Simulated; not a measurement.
All-electron atom: Ra12+ in [Xe] 4f14 5d(3/2: 3, 5/2: 5).

Calculated with a radial shooting solver on a logarithmic mesh with Libxc functionals: Dirac Kohn-Sham, PBE, spin-unpolarised, spherical densities, finite nucleus; Fermi nuclear charge, rms radius 5.7211 fm.

Energy parts (hartree):
part                       energy
total                 -24998.2304
kinetic                29916.3457
electron-nucleus      -63378.9298
Hartree                 8899.2276
exchange-correlation    -434.8740

Orbitals (lengths in bohr, moments of r in powers of bohr; r(max) is where P^2 peaks; r(90%) holds 90 % of the orbital's charge):
orbital  occ.  eigenvalue (hartree)  <1/r>      <r>    r(max)  r(90%)  small-component weight
1s1/2       2             -3825.360  113.4  0.01457  0.008784  0.0269                1.15e-01
2s1/2       2             -708.0881  28.42  0.06046   0.05190  0.0953                2.68e-02
2p1/2       2             -682.5651  28.39  0.04921   0.03743  0.0829                2.70e-02
2p3/2       4             -569.5516  21.65  0.05889   0.04586  0.0957                2.32e-02
3s1/2       2             -180.8332  10.39   0.1572    0.1462   0.232                9.15e-03
3p1/2       2             -169.1321  10.30   0.1480    0.1356   0.224                9.11e-03
3p3/2       4             -143.4012  8.525   0.1655    0.1525   0.248                8.00e-03
3d3/2       4             -124.3805  8.427   0.1431    0.1177   0.223                7.89e-03
3d5/2       6             -119.0426  8.053   0.1483    0.1222   0.229                7.60e-03
4s1/2       2             -49.53746  4.442   0.3435    0.3264   0.492                3.26e-03
4p1/2       2             -44.31632  4.335   0.3427    0.3228   0.497                3.16e-03
4p3/2       4             -37.75439  3.724   0.3781    0.3559   0.547                2.74e-03
4d3/2       4             -29.29956  3.539   0.3772    0.3447   0.560                2.53e-03
4d5/2       6             -28.07828  3.408   0.3880    0.3544   0.575                2.42e-03
4f5/2       6             -17.00994  3.122   0.3832    0.3054   0.598                2.08e-03
4f7/2       8             -16.70496  3.073   0.3887    0.3097   0.606                2.04e-03
5s1/2       2             -15.52193  1.954   0.7233    0.6864    1.02                1.01e-03
5p1/2       2             -13.54608  1.849   0.7543    0.7090    1.07                9.30e-04
5p3/2       4             -12.03479  1.635   0.8267    0.7782    1.17                8.00e-04
5d3/2       3              -9.07514  1.439   0.9192    0.8462    1.32                6.45e-04
5d5/2       5              -8.83873  1.397   0.9419    0.8681    1.35                6.19e-04

The highest occupied level is 5d5/2 at -240.51 eV. For comparison, the ionisation energy in NIST's Atomic Spectra Database is 250 eV (theoretical). In exact Kohn-Sham theory the highest level is minus the ionisation energy, but local and semilocal functionals leave it too shallow, through self-interaction and a potential that decays too fast; potentials with the right tail come closer. The density falls to 0.001 e/bohr^3 at r = 2.18 bohr. The electron density at the nucleus is 4.433e+06 e/bohr^3. Summed over all electrons, <r^2> = 19.21 bohr^2, which gives a Langevin (diamagnetic) susceptibility term of -15.2 x 10^-6 cm^3/mol.

Beside tabulated values, note that spin-unpolarised runs miss the spin-polarisation part of the exchange energy of open shells.

Cost: the run behind this took 0.12 s on one thread (processor not recorded).
